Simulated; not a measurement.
silver atom (Ag), doublet (core potentials on Ag).

The program was given this input:
Input:
```yaml
crystal:
  periodic: [false, false, false]
  atoms:
    - {symbol: Ag, position_ang: [0.00000000, 0.00000000, 0.00000000]}
basis:
  gaussian:
    orbitals: def2-SVPD
hamiltonian:
  xc: pbe0
magnetization: {spin_polarized: true, initial_magnetization: 1}
```

### Question
What does this run give for the <S^2>, total energy, number of basis functions?

### Answer

- <S^2>: 0.751
- total energy: -146.9303 Eh
- number of basis functions: 34
